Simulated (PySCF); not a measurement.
Geometries of 4 isomers of C4H6Se, from PBE0-D3(BJ)/def2-SVP geometry optimisation, gas phase (PySCF 2.14.0). One conformer each, no zero-point energy, no frequencies.

Question: Which is lowest in electronic energy at this level?
A.
```xyz
11
angstrom
C     -2.297   -0.043    0.292
C     -0.854    0.125    0.333
C      0.349    0.271    0.364
C      1.788    0.418    0.397
Se     2.710   -0.328   -1.180
H     -2.806    0.921    0.138
H     -2.675   -0.477    1.231
H     -2.593   -0.713   -0.530
H      2.220   -0.044    1.297
H      2.083    1.479    0.399
H      2.185   -1.687   -0.978
```
B.
```xyz
11
angstrom
C      1.032   -0.560   -0.032
C      1.429    0.714   -0.121
Se     0.017    1.972   -0.262
C     -1.176    0.488    0.241
C     -0.449   -0.803   -0.133
H      1.742   -1.389    0.033
H      2.464    1.060   -0.137
H     -1.336    0.558    1.327
H     -2.140    0.608   -0.271
H     -0.782   -1.635    0.508
H     -0.692   -1.094   -1.174
```
C.
```xyz
11
angstrom
C     -0.250    1.320    0.360
C      0.030    0.048    0.001
C     -1.035   -0.964   -0.285
C      1.431   -0.326   -0.101
Se     2.065   -1.910   -0.548
H     -1.280    1.675    0.457
H      0.549    2.038    0.564
H     -0.944   -1.823    0.397
H     -0.919   -1.369   -1.302
H     -2.037   -0.527   -0.183
H      2.141    0.481    0.128
```
D.
```xyz
11
angstrom
C     -1.459    1.102    0.173
C     -0.852   -0.084    0.168
C      0.526   -0.332    0.720
C      1.485   -0.695   -0.368
Se     2.965    0.151   -0.767
H     -0.983    1.990    0.601
H     -2.459    1.228   -0.249
H     -1.359   -0.948   -0.281
H      0.481   -1.188    1.423
H      0.895    0.542    1.274
H      1.198   -1.573   -0.967
```

Answer: B. That is `C1=C[Se]CC1`, 14.1 kcal/mol below the next.

| SMILES | atoms numbered as above | E (Eh) | relative (kcal/mol) | relative (kJ/mol) | dipole (D) |
| --- | --- | --- | --- | --- | --- |
| C1=C[Se]CC1 | [CH:1]1=[CH:2][Se:3][CH2:4][CH2:5]1 | -2556.69639 | 0.0 | 0.0 | 1.49 |
| C=C(C)C=[Se] | [CH2:1]=[C:2]([CH3:3])[CH:4]=[Se:5] | -2556.67389 | 14.1 | 59.1 | 2.57 |
| C=CCC=[Se] | [CH2:1]=[CH:2][CH2:3][CH:4]=[Se:5] | -2556.65597 | 25.4 | 106.1 | 2.15 |
| CC#CC[SeH] | [CH3:1][C:2]#[C:3][CH2:4][SeH:5] | -2556.64592 | 31.7 | 132.5 | 1.58 |

As drawn, the lowest has a C=C bond outside aromatic rings, which the highest lacks; the highest has a C≡C bond, which the lowest lacks.

Cost: 4 timed runs behind this (PBE0-D3(BJ)/def2-SVP geometry optimisation; inputs of 11 atoms) needed 24 to 48 s of wall time each, on one thread of Arm Neoverse V2 or Intel Xeon Platinum 8488C. The hosts were shared with other jobs.
